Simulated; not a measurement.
```yaml
crystal:
  periodic: [false, false, false]
  atoms:
    - {symbol: In, position_ang: [-0.085299, -0.137970, 0.144750]}
    - {symbol: C, position_ang: [2.218620, -0.226939, 0.275328]}
    - {symbol: H, position_ang: [2.459371, -0.823911, -0.581315]}
    - {symbol: H, position_ang: [2.639992, -0.503572, 1.260787]}
    - {symbol: H, position_ang: [2.594569, 0.823949, -0.111038]}
    - {symbol: C, position_ang: [-1.225782, 1.744330, -0.080277]}
    - {symbol: H, position_ang: [-2.236032, 1.593271, -0.068908]}
    - {symbol: H, position_ang: [-0.818851, 2.178052, -1.157366]}
    - {symbol: H, position_ang: [-1.102449, 2.517582, 0.853907]}
    - {symbol: P, position_ang: [-1.311503, -2.308667, 0.589576]}
    - {symbol: H, position_ang: [-2.360472, -1.955724, -0.561671]}
    - {symbol: H, position_ang: [-0.533923, -2.970280, -0.414867]}
basis:
  gaussian: {orbitals: def2-mTZVP}
hamiltonian: {xc: {name: r2SCAN0}, dispersion: d4}
```

```sh
$ dft run in.yaml --threads 4 --pin off --events-out ev --progress --plain --max-ram 3916MiB
```

It prints (some lines left out):

```
Functional definition: r2SCAN0
1388 factors; their error is unknown
mean field evaluation 1: about -16654.1177 eV, gradient 6.7e1 eV
mean field evaluation 2: about -16648.5924 eV, gradient 7.5e1 eV
mean field evaluation 4: about -16664.7637 eV, gradient 3.0e0 eV
mean field evaluation 8: about -16664.7972 eV, gradient 6.9e-2 eV
mean field evaluation 16: about -16664.8528 eV, gradient 5.4e-5 eV
mean field -16664.85276365 eV, -612.4220432213 hartree, gradient 9.0e-6 eV, S^2 0.000000; 0 other end points of the search recorded, 0 dependent functions left out
reference -16664.85277562 eV, -612.4220436612 hartree; 28, 28 occupied and 92, 92 virtual orbitals, 1388 factors
Total energy: -16664.92139970 eV, -612.4245655494 hartree
```

Hardware: 4 threads of Intel Xeon on a shared host. Wall time 4.7 s.

In the def2 sets In takes a core potential; there is no spin–orbit coupling.
